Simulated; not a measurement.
Consider the formal hydrolysis of the Al–C bond: `C=[CH][Al]([OH])[OH]` + H₂O → `[OH][Al]([OH])[OH]` + `C=C`.

Calculated with an electronic-structure code (gas phase, PBE0-D4/def2-TZVP geometries, no zero-point term in ΔE). CCSD(T)/CBS is the MP2 limit (def2-TZVPP, def2-QZVPP) plus CCSD(T) − MP2 in def2-TZVPP, frozen cores. This one scheme is used for every species. Functionals use def2-TZVPP. Each species was taken in one conformer, which may not be the lowest.

CCSD(T)/CBS gives -125.1 kJ/mol.

Task: Another level gave -128.2 kJ/mol. Which?
A. HF/def2-TZVPP
B. r2SCAN-D4/def2-TZVPP
C. PBE-D4/def2-TZVPP
D. PBE0/def2-TZVPP

Result: B. r2SCAN-D4 -128.2, PBE0 -122.3, HF/def2-TZVPP -140.5, PBE-D4 -116.7 kJ/mol.

Largest T1 diagnostic among the species: 0.013.

In def2-TZVPP, CCSD(T) changes the Hartree–Fock value by +13.4 kJ/mol (the triples alone add +2.8 kJ/mol) and MP2 changes it by +11.5 kJ/mol. The D4 term adds +4.4 kJ/mol with B3LYP and +2.6 kJ/mol with PBE0; it sums over pairs of atoms, weighted by their polarisabilities, and B3LYP, whose exchange is more repulsive, gets the larger term.

B3LYP here is the variant with VWN-RPA as its local correlation; programs differ in this.

CCSD(T)/CBS has its own doubt, a few kJ/mol and more with outer-core shells, so smaller differences from it don't rank the levels.

Wall-clock times of runs on species here (3 to 10 atoms): PBE-D4/def2-TZVPP single point (4 runs), 0.25 to 2.2 s each on 2 to 4 threads; MP2/def2-QZVPP single point (2 runs), 6 to 19 s each on 4 threads. They ran on various AMD EPYC, Arm Neoverse and Intel Xeon processors (where recorded). Some hosts were shared, so the times are rough. The program was a development build.
